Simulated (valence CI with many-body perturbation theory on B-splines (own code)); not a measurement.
Hyperfine factors and g values of Ac XLIX

Level of theory: configuration interaction combined with many-body perturbation theory (CI+MBPT): five valence electrons over a frozen Dirac-Fock core [Kr], a basis of 7 s, 7 p, 8 d, 6 f, 4 g, 1 h functions for each j, with the one-electron correlation potential Σ1, the two-electron term Σ2, the three-electron term Σ3, Breit, model QED; selected CI, second order for the rest, scaled by the run's own slope (own B-spline code, finite nucleus).

No measured spectrum was set against this ion. As an estimate, large intervals hold to a few tenths of a per cent, small ones and those within an open d or f shell to about a per cent. Excitations out of the core, of the other parity, are not computed and may begin above about 174 eV (a cautious bound); beyond it only levels of the ground parity were kept, without lifetimes.

A/g_I is the dipole constant over the nuclear g factor μ/I (μ in nuclear magnetons, uniformly magnetised nucleus), B/Q the quadrupole constant per barn. Both hold the static response of the core; the bare values leave it out. Large factors of s and p1/2 electrons are usually good to 5 to 10 %; those of open d and f shells near neutrality can be off by tens of per cent, and small factors of p3/2, d and f electrons come from cancelling terms and can be off by a factor of two or in sign, in half-filled shells by more. B is blank for J = 1/2, where it vanishes, and for nearly pure S terms. Energies count from the lowest level.

Levels are named by their leading jj configuration (3d3/2^4 stands for four electrons in 3d with j = 3/2), which in mixed levels can hold well under half, so a name can repeat and another be missing. Letters in brackets count levels of one name in rising energy.

```
                      Level  E (eV)      g  A/g_I (MHz)  A/g_I bare  B/Q (MHz/b)  B/Q bare
      (4d3/2^4 4d5/2) J=5/2    0.00  1.254        19300       20200        41300     39700
(4d3/2^3 4d5/2^2) J=5/2 [a]   41.24  1.332        10400       11700        13800     13200
(4d3/2^3 4d5/2^2) J=7/2 [a]   47.07  1.170        22500       23000        48000     46400
(4d3/2^3 4d5/2^2) J=3/2 [a]   47.90  1.135        30000       30400        36900     35600
   (4d3/2^3 4d5/2^2) J=11/2   48.31  1.097        30300       30500        -4540     -4710
    (4d3/2^3 4d5/2^2) J=9/2   50.72  1.132        26800       27100        45800     44200
(4d3/2^3 4d5/2^2) J=5/2 [b]   52.54  1.125        27900       28200        -3870     -3680
    (4d3/2^3 4d5/2^2) J=1/2   54.49  1.744       -18500      -15200                       
(4d3/2^3 4d5/2^2) J=7/2 [b]   54.59  1.064        33600       33600       -53200    -51500
(4d3/2^3 4d5/2^2) J=3/2 [b]   63.57  0.803        54100       52800       -50000    -48400
(4d3/2^2 4d5/2^3) J=5/2 [a]   87.69  1.333         6700        7960         2080      2030
(4d3/2^2 4d5/2^3) J=7/2 [a]   92.26  1.212        19200       19900        -1410     -1370
   (4d3/2^2 4d5/2^3) J=11/2   93.00  1.095        29400       29600          577       581
(4d3/2^2 4d5/2^3) J=9/2 [a]   93.74  1.145        25100       25500        -3450     -3350
(4d3/2^2 4d5/2^3) J=1/2 [a]   95.67  0.431        90000       87000                       
   (4d3/2^2 4d5/2^3) J=13/2   96.02  1.070        31900       31900        -16.4      3.22
(4d3/2^2 4d5/2^3) J=3/2 [a]   96.73  1.163        24300       24800          490       442
(4d3/2^2 4d5/2^3) J=5/2 [b]   97.13  1.020        36100       35900        -3600     -3450
(4d3/2^2 4d5/2^3) J=9/2 [b]  100.23  1.105        28700       28900          866       841
(4d3/2^2 4d5/2^3) J=7/2 [b]  101.24  0.985        39500       39100        -1720     -1670
(4d3/2^2 4d5/2^3) J=5/2 [c]  101.95  1.053        33100       33100         3120      2980
(4d3/2^2 4d5/2^3) J=3/2 [b]  102.05  0.865        49600       48700         3140      3100
(4d3/2^2 4d5/2^3) J=1/2 [b]  105.15  1.747       -25800      -22500                       
(4d3/2^2 4d5/2^3) J=7/2 [c]  105.61  1.031        35600       35400         1580      1520
(4d3/2^2 4d5/2^3) J=9/2 [c]  109.83  1.104        28800       29000        10300      9990
(4d3/2^2 4d5/2^3) J=3/2 [c]  116.67  1.182        22300       22900        -8620     -8380
(4d3/2^2 4d5/2^3) J=5/2 [d]  119.04  1.179        22300       22800         7660      7440
  (4d3/2 4d5/2^4) J=5/2 [a]  139.73  1.254        12500       13300       -16700    -16000
  (4d3/2 4d5/2^4) J=7/2 [a]  144.52  1.184        21900       22400       -52400    -50700
  (4d3/2 4d5/2^4) J=3/2 [a]  145.77  1.015        32800       32500       -38200    -36900
     (4d3/2 4d5/2^4) J=11/2  145.84  1.075        30900       30900         4200      4410
      (4d3/2 4d5/2^4) J=9/2  148.82  1.118        27100       27300       -53400    -51600
  (4d3/2 4d5/2^4) J=5/2 [b]  150.98  1.110        27800       28000         8520      8220
  (4d3/2 4d5/2^4) J=7/2 [b]  152.62  1.022        34900       34700        59300     57400
      (4d3/2 4d5/2^4) J=1/2  155.47  1.387       -11300       -9910                       
  (4d3/2 4d5/2^4) J=3/2 [b]  163.87  0.854        53000       52000        56400     54600
            (4d5/2^5) J=5/2  195.92  1.162        21300       21800       -52200    -50300
```

(1) Take the isotope of mass number 227, with I = 3/2, μ = 1.1 μN and Q = 1.74 b. What is the hyperfine structure of (4d3/2^4 4d5/2) J=5/2?

Answers

(1) From the table A = 14200 MHz, B = 71800 MHz. Shifts from the centre of gravity in MHz: F = 1: -24300, F = 2: -53300, F = 3: -43000, F = 4: 71200.

Cost: the calculation behind this needed 7.6 min of wall time on one thread of Intel Xeon at 2.3 GHz. The host was shared, so the time is rough.
